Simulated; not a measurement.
BrCl, charge +1, doublet, at a GFN2-xTB geometry (a state made from the parent by changing its charge; the spin is typed, not shown lowest).

The input:
Input:
```yaml
crystal:
  periodic: [false, false, false]
  atoms:
    - {symbol: Cl, position_ang: [-0.00000000, -0.00000000, -1.39352932]}
    - {symbol: Br, position_ang: [0.00000000, 0.00000000, 0.67685710]}
basis:
  gaussian:
    orbitals: STO-3G
hamiltonian:
  xc: revpbe
total_charge: 1
magnetization: {spin_polarized: true, initial_magnetization: 1}
```

**Question.** Estimate the number of basis functions that the program with REVPBE/STO-3G returns for this input.

**Answer.** 27

**Question.** Give the <S^2> at the level REVPBE/STO-3G.

**Answer.** 0.750
